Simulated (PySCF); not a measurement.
This PySCF input asks for the NMR shieldings of SMILES CC[O][GaH2-][AsH2+]C, C₃H₁₂AsGaO; the geometry comes from GFN2-xTB.

```python
import basis_set_exchange as bse
import numpy as np
from pyscf import gto, dft
from pyscf.prop import nmr

atoms = """
C     1.957267    1.438999    0.920652
C     1.991191    0.048490    0.298764
O     0.992429   -0.108284   -0.677057
Ga   -0.083071    0.395514   -1.931422
As   -1.719018   -1.521724   -0.903967
C    -2.223939   -0.493915    0.686179
H     2.760820    1.550897    1.644500
H     2.071090    2.187366    0.135569
H     1.002169    1.603031    1.417684
H     1.835682   -0.712176    1.077065
H     2.973655   -0.126161   -0.157782
H    -1.019110    1.606756   -1.650629
H     0.322616   -0.042866   -3.353390
H    -0.976563   -2.601146   -0.191293
H    -2.961169   -2.384757   -0.932804
H    -2.554561   -1.126563    1.510588
H    -1.355606    0.088953    0.997066
H    -3.022642    0.203905    0.425308
"""
names = dict.fromkeys(["C", "O", "Ga", "As", "H"], "pcSseg-1")
basis = {el: gto.basis.parse(bse.get_basis(n, elements=[el], fmt="nwchem")) for el, n in names.items()}
mol = gto.M(atom=atoms, basis=basis, charge=0, verbose=0)
mf = dft.RKS(mol, xc="PBE0")
mf.grids.level = 2
mf.grids.alignment = dft.numint.BLKSIZE   # the property module wants whole blocks of grid points
mf.conv_tol = 1e-9
mf.kernel()

calc = nmr.RKS(mf)   # GIAO
C = mf.mo_coeff
Co = C[:, mf.mo_occ > 0]
resp = mf.gen_response(singlet=True, hermi=2)
def vind(x):   # induced exchange potential for any number of trial vectors
    d = np.einsum("pi,xij,qj->xpq", C, 2 * x.reshape(-1, C.shape[1], Co.shape[1]), Co, optimize=True)
    return np.einsum("xpq,pi,qj->xij", resp(d - d.transpose(0, 2, 1)), C, Co, optimize=True).ravel()
mo1, _ = nmr.rhf.solve_mo1(calc, with_cphf=vind)
sigma = calc.kernel(mo1)
for i, s in enumerate(sigma):   # ppm
    w = np.linalg.eigvalsh((s + s.T) / 2)
    print("%2d %-2s iso %8.1f  s11 %8.1f  s22 %8.1f  s33 %8.1f" % (i, mol.atom_pure_symbol(i), w.mean(), *w))
```

Problem. What does it print?

Solution. 
```
 0 C  iso    162.7  s11    144.6  s22    159.8  s33    183.6
 1 C  iso    118.6  s11     88.7  s22    100.9  s33    166.1
 2 O  iso    274.0  s11    179.8  s22    258.0  s33    384.1
 3 Ga iso   1451.7  s11   1304.6  s22   1457.3  s33   1593.1
 4 As iso   1723.5  s11   1568.6  s22   1757.0  s33   1844.8
 5 C  iso    185.2  s11    178.5  s22    184.8  s33    192.3
 6 H  iso     30.6  s11     26.8  s22     27.2  s33     37.8
 7 H  iso     30.4  s11     26.9  s22     29.4  s33     34.9
 8 H  iso     30.2  s11     26.4  s22     30.3  s33     33.9
 9 H  iso     27.3  s11     22.0  s22     27.2  s33     32.7
10 H  iso     27.2  s11     21.7  s22     26.5  s33     33.5
11 H  iso     26.4  s11     20.2  s22     22.4  s33     36.5
12 H  iso     26.6  s11     20.0  s22     21.3  s33     38.5
13 H  iso     28.4  s11     21.8  s22     23.3  s33     40.1
14 H  iso     27.7  s11     20.3  s22     22.0  s33     40.7
15 H  iso     30.1  s11     23.8  s22     27.0  s33     39.4
16 H  iso     30.2  s11     23.2  s22     29.7  s33     37.6
17 H  iso     30.6  s11     25.9  s22     27.0  s33     38.9
```

These numbers come from an equivalent density-fitted implementation of the same equations, which agrees with the script to about 0.01 ppm for H and up to a few tenths of a ppm for heavy atoms, so last digits may differ.

Relativistic effects, spin–orbit coupling among them, are left out; they matter for As, Ga and for the light atoms bonded to it.

Size and cost of the density-fitted run: 210 basis functions, 80 s wall time on 1 thread of an Arm Neoverse N1, shared host; peak memory 1.1 GiB.
